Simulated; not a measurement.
A set of 12 reactions (ligand exchange), with CCSD(T)/CBS values in kJ/mol:

```csv
reaction,ΔE
`[CH3][AlH][SiH2]C` + `[SH][GaH2]` → `C[SiH2][S][GaH2]` + `[CH3][AlH2]`,-68.0
`[CH3][AlH][SiH2]C` + `BN` → `BN[SiH2]C` + `[CH3][AlH2]`,-44.7
`F[SiH2]C#[C][GeH3]` + `N[SiH3]` → `F[SiH2]N[SiH3]` + `C#[C][GeH3]`,-41.3
`BC1O[AsH][SiH2]1` + `C=C=N` → `BN=C=C` + `C1O[AsH][SiH2]1`,-99.7
`N=C([SiH3])[SiH2]N` + CH₃NH₂ → `CN[SiH2]N` + `N=C[SiH3]`,-66.4
`OC[SiH](O)[SiH3]` + HCl → `O[SiH]([SiH3])Cl` + CH₃OH,-124.6
`C#C[SiH2][GaH2]` + HCl → `[Cl][GaH2]` + `C#C[SiH3]`,-115.3
`CO[Si](O)([SiH3])Br` + `C=C(O)Cl` → `C=C(Cl)O[SiH3]` + `CO[SiH](O)Br`,-90.6
`F[SiH2]C#[C][GeH3]` + `O[SiH2][SiH3]` → `F[SiH2]O[SiH2][SiH3]` + `C#[C][GeH3]`,-90.8
`BC1O[AsH][SiH2]1` + `C1N[SiH2]1` → `BN1C[SiH2]1` + `C1O[AsH][SiH2]1`,-119.7
`C[CH2][AlH][CH3]` + H₂Te → `C[CH2][AlH][TeH]` + CH₄,-142.5
`CC[Si]Cl` + `O[SiH3]` → `CC[Si]O[SiH3]` + HCl,-9.2
```

Isolated molecules relaxed with PBE0-D4/def2-TZVP; ΔE leaves out vibrations. CCSD(T)/CBS is the MP2 limit (def2-TZVPP, def2-QZVPP) plus CCSD(T) − MP2 in def2-TZVPP, frozen cores. This one scheme is used for every species. Functionals use def2-TZVPP. B3LYP here is the variant with VWN-RPA as its local correlation; programs differ in this. def2 core potentials past Kr. For As, Br, Ga, Ge, Te outer-core shells are correlated without core-valence functions, which leaves a few kJ/mol of doubt a bond. Scalar relativity is left out up to krypton. One conformer a species, not always the lowest.

(1) Give the mean, mean absolute and largest difference (level minus CCSD(T)/CBS, kJ/mol) for: PBE-D4, r2SCAN-D4, PBE0-D4, B3LYP-D4, ωB97X-V, PBE, r2SCAN, PBE0, HF/def2-TZVPP, MP2/def2-TZVPP, CCSD/def2-TZVPP, MP2/def2-QZVPP, SCS-MP2/def2-QZVPP, CCSD/CBS(def2). (An estimate is asked.)

The largest T1 diagnostic in the set is 0.017, for `BN=C=C` (customary mark 0.02).

CCSD(T)/CBS is a level of theory with its own doubt, and the functionals carry their triple-zeta basis error, so these figures describe this set and don't rank the functionals.

Results:

(1) The calculation gave: 
| level | mean | mean absolute | largest |
| --- | --- | --- | --- |
| PBE-D4 | 11.9 | 11.9 | 25.6 |
| r2SCAN-D4 | 3.5 | 4.2 | 7.1 |
| PBE0-D4 | 7.3 | 7.3 | 18.5 |
| B3LYP-D4 | -0.1 | 3.0 | -10.8 |
| ωB97X-V | 1.0 | 2.2 | 9.1 |
| PBE | 12.2 | 12.8 | 23.8 |
| r2SCAN | 3.5 | 4.5 | 7.5 |
| PBE0 | 7.5 | 8.0 | 16.7 |
| HF/def2-TZVPP | -13.3 | 13.9 | -27.7 |
| MP2/def2-TZVPP | -3.1 | 3.7 | -8.3 |
| CCSD/def2-TZVPP | -0.8 | 3.1 | 7.0 |
| MP2/def2-QZVPP | -4.0 | 4.6 | -11.2 |
| SCS-MP2/def2-QZVPP | -5.4 | 5.6 | -12.2 |
| CCSD/CBS(def2) | -1.9 | 2.3 | -4.3 |

Wall-clock times of runs on species here (2 to 13 atoms): PBE-D4/def2-TZVPP single point (40 runs), 0.25 to 5.5 s each on 2 to 4 threads, plus one NVIDIA H100 GPU for one of the runs; B3LYP-D4/def2-TZVPP single point (40 runs), 0.25 to 13 s each on 2 to 4 threads, plus one NVIDIA H100 GPU for one of the runs; CCSD(T)/def2-QZVPP single point (11 runs), 0.95 s to 6.2 min each on 2 to 4 threads, plus one NVIDIA H100 GPU for 2 of the runs; PBE0-D4/def2-TZVP vibrational analysis (31 runs), 1.5 s to 9 min each on 2 to 4 threads, plus one NVIDIA H100 GPU for 2 of the runs. They ran on various AMD EPYC, Arm Neoverse and Intel Xeon processors (where recorded). Some hosts and some GPUs were shared with other jobs. The program was a development build.
